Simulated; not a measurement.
Reactions of `[CH3][Al]1[CH2]O[SiH2]1`.

Calculated with an electronic-structure code (gas phase, PBE0-D4/def2-TZVP geometries, no zero-point term in ΔE). CBS: MP2 limit from def2 TZ/QZ plus the TZ coupled-cluster correction, frozen cores. This one scheme is used for every species, atoms too. Open shells (•) are unrestricted, without spin–orbit coupling. Spin–orbit coupling would lower the free atoms: a little for Al, C, O, Si. Each species was taken in one conformer, which may not be the lowest.

Problem. Order these by ΔE at CCSD(T)/CBS, lowest first. (Best estimate.)
A. `[CH3][Al]1[CH2]O[SiH2]1` → `[CH2]1O[SiH2][CH2][AlH]1`
B. `[CH3][Al]1[CH2]O[SiH2]1` + `BC(=C)C` → `C=C(C)BC` + `[CH2]1O[SiH2][AlH]1`
C. `[CH3][Al]1[CH2]O[SiH2]1` → Al• + 2 C• + 7 H• + O• + Si•
D. `[CH3][Al]1[CH2]O[SiH2]1` → `[CH2]1OC[SiH2][AlH]1`
E. `[CH3][Al]1[CH2]O[SiH2]1` + H–F → `[F][Al]1[CH2]O[SiH2]1` + CH₄
F. `[CH3][Al]1[CH2]O[SiH2]1` → `O/C=[C](\[AlH2])[SiH3]`
G. `[CH3][Al]1[CH2]O[SiH2]1` → `[SiH3][Al]1[CH2]C[O]1`
H. `[CH3][Al]1[CH2]O[SiH2]1` → `[CH2]1O[SiH2][AlH]1` + `[CH2]` (triplet)

Solution. E (-46.2 kcal/mol), A (-18.2 kcal/mol), G (-8.8 kcal/mol), B (-0.8 kcal/mol), F (+20.3 kcal/mol), D (+31.9 kcal/mol), H (+115.5 kcal/mol), C (+1009.3 kcal/mol).

Largest T1 diagnostic: 0.018, for Al•.

Wall-clock times of runs on species here (2 to 14 atoms): PBE0-D4/def2-TZVP relaxation (12 runs), 0.76 s to 2 min each; PBE0-D4/def2-TZVP vibrational analysis (6 runs), 1.2 s to 3.4 min each. They ran on 2 to 4 threads of various AMD EPYC and Arm Neoverse processors (where recorded). Some hosts were shared, and the program was a development build.
